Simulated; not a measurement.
Charge is removed step by step from the 6p down level of neutral curium, starting from [Hg] 5f7 6p(up 3, down 3) 6d1 7s2. All-electron calculation, scalar-relativistic Kohn-Sham, PBE, spin-polarised, spherical densities, finite nucleus; open shells are filled with parallel spins first (spin-orbit coupling, left out, can overturn this in heavy ions); Fermi nuclear charge, rms radius 5.8153 fm. Program: a radial shooting solver on a logarithmic mesh with Libxc functionals.

| removed (e) | E - E(0) (eV) | eigenvalue (eV) | E minus straight line (eV) |
|---|---|---|---|
| 0 | 0.000 | -23.903 | 0.000 |
| 0.25 | 6.227 | -26.016 | -0.843 |
| 0.5 | 12.998 | -28.254 | -1.141 |
| 0.75 | 20.340 | -30.590 | -0.867 |
| 1 | 28.277 | -33.004 | 0.000 |

Removing the whole electron costs 28.277 eV by Delta-SCF, against 23.903 eV from minus the eigenvalue at the starting occupation. Slater's transition state (half an electron removed) gives 28.254 eV. Integrating minus the eigenvalue over the occupation (Janak's theorem) gives 28.320 eV. In this scalar-relativistic scheme the density is built from large components alone, so the theorem holds only approximately. The mean slope of the eigenvalue, de/dn, is 9.10 eV per electron.

Run times: 5 timed runs behind this took 0.48 to 0.53 s of wall time each (median 0.51 s), on one thread (processor not recorded).
